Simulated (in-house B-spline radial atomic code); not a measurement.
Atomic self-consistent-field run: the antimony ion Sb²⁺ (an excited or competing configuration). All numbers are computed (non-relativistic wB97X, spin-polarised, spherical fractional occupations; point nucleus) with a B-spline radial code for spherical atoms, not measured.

Command:
```bash
python run_scf.py task.json out
```
Settings:
```
Z                51
configuration    [Ar] 3d9 4s2 4p6 4d10 4f1 5s2 5p1
hamiltonian      nr
method           wb97x
spin_polarised   True
```

Output (hartree, bohr):
```
 radial grid: 61 intervals, B-splines of order 8, outer radius 53.7037 bohr

 iter        energy (Eh)    residual
    1       -6281.607650    6.46e-01
    2       -6286.003183    6.00e-01
    3       -6294.105262    5.08e-02
    4       -6294.261963    1.08e-02
    5       -6294.265376    3.71e-03
    6       -6294.265955    1.98e-03
    7       -6294.266108    4.91e-04
    8       -6294.266110    1.33e-04
    9       -6294.266111    2.54e-05
   10       -6294.266111    3.16e-06
   11       -6294.266111    2.97e-07

 total energy                     -6294.26611
 kinetic                            6292.1788
 electron-nucleus                 -14878.5457
 Hartree                            2455.4001
 exact exchange                      -31.7064
 exchange-correlation               -131.5929

 orbital      occ     eigenvalue          <r>       <r^2>       <1/r>     <1/r^2>       r_max
 1s up      1.000     -1076.9557     0.029818  0.00118924     50.4755     5113.88     0.01975
 1s down    1.000     -1076.9531    0.0298178  0.00118922     50.4756      5113.9     0.01975
 2s up      1.000      -163.0090     0.128601   0.0194198     11.5573     542.443      0.1092
 2s down    1.000      -162.9042     0.128559    0.019407     11.5617     542.842      0.1092
 2p up      3.000      -152.8391     0.109673   0.0146221     11.5588     180.916     0.08551
 2p down    3.000      -152.7570     0.109625   0.0146083      11.563     181.029     0.08549
 3s up      1.000       -33.7885      0.34113    0.132764      4.2229     109.363      0.3111
 3s down    1.000       -33.6764     0.341391    0.132967     4.21803     109.073      0.3112
 3p up      3.000       -29.5897     0.331544     0.12726     4.14687     36.3114      0.2976
 3p down    3.000       -29.4628     0.331886    0.127522     4.14107      36.203      0.2977
 3d up      5.000       -21.8811     0.301314     0.10721     4.01193     20.0748      0.2428
 3d down    4.000       -21.6081     0.301921    0.107685     4.00564     20.0213      0.2432
 4s up      1.000        -6.6762     0.804094    0.729924     1.71357     23.5123       0.738
 4s down    1.000        -6.6565     0.804954    0.731395     1.71122     23.4349      0.7389
 4p up      3.000        -5.2058     0.842905     0.80923      1.6117      7.5276      0.7594
 4p down    3.000        -5.1860     0.844097    0.811417     1.60898     7.50051      0.7606
 4d up      5.000        -2.7060       0.9616      1.0812     1.37484      3.4485      0.8128
 4d down    5.000        -2.6855     0.962388     1.08227     1.37361     3.44506       0.815
 4f up      1.000        -0.1844      5.09327     31.9852     0.27073    0.124576       4.346
 5s up      1.000        -1.4249       2.0336     4.63074    0.634037     3.54457       1.825
 5s down    1.000        -1.3856      2.04115     4.66082    0.631681     3.52075       1.826
 5p up      1.000        -0.8985      2.33242     6.12661    0.548128     1.01934       2.057
```

Run time, properties included: 1.1 s on 1 thread of Arm Neoverse V2 (shared host).

Caution: exact exchange at fractional occupations of open shells leaves self-interaction of up to several eV.
